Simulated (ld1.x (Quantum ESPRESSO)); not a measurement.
**Configuration tests for Pu (TM semilocal)**

Pu, norm-conserving Troullier–Martins (semilocal form), made with ld1.x (Quantum ESPRESSO) 7.5 (PBE, scalar-relativistic). Core [Xe] 4f14 5d10 6s2, reference 5f6 6p6 6d0 7s0 7p0 (charge +2). Waves: 7s (bound, empty): rc 3.40 bohr; 6p (bound): rc 2.95 bohr; 6d (bound, empty): rc 2.30 bohr; 5f (bound): rc 1.00 bohr. Local part: the f channel. Core correction: none.

Energies are relative to the spin-unpolarised reference configuration 5f6 6p6 6d0 7s0 7p0; without spin polarisation the order of configurations can differ from experiment. Not all tests gave a result: 1 of 7 tests not solved or not reliable. Left out of the table: 5f6 6p6 6d0 7s0 7p1 (solver errors, printed error -2.0 eV).

| valence configuration | charge | ΔE all-electron (eV) | error AE − PS (meV) |
| --- | --- | --- | --- |
| 5f6 6p6 6d0 7s2 7p0 | 0 | -18.047 | +24 |
| 5f6 6p6 6d0 7s1 7p0 | +1 | -11.720 | +11 |
| 5f5 6p6 6d0 7s0 7p0 | +3 | 21.663 | +90 |
| 5f5 6p6 6d0 7s2 7p0 | +1 | -10.886 | -135 |
| 5f6 6p5 6d0 7s2 7p0 | +1 | 8.832 | -161 |
| 5f7 6p6 6d0 7s0 7p0 | +1 | -9.635 | -11 |

Levels in the configuration 5f5 6p6 6d0 7s0 7p0:

```tsv
level	all-electron (eV)	pseudo (eV)
5f	-28.343	-28.241
6p	-47.715	-47.734
```

ld1.x printed “convergence not achieved” for 2 of the counted tests; their residual had stalled under 1e-8, short of the target of 1e-14.

Note: ghost state, extra bound levels that the all-electron valence spectrum of the same l lacks: p at -10.1 eV; the semilocal form is local in each channel, so this says nothing of the separable form that plane-wave codes build from it. A true bound ghost makes a file unfit for plane-wave use.

The calculation behind this took 2.5 s of wall time on one thread (processor not recorded).
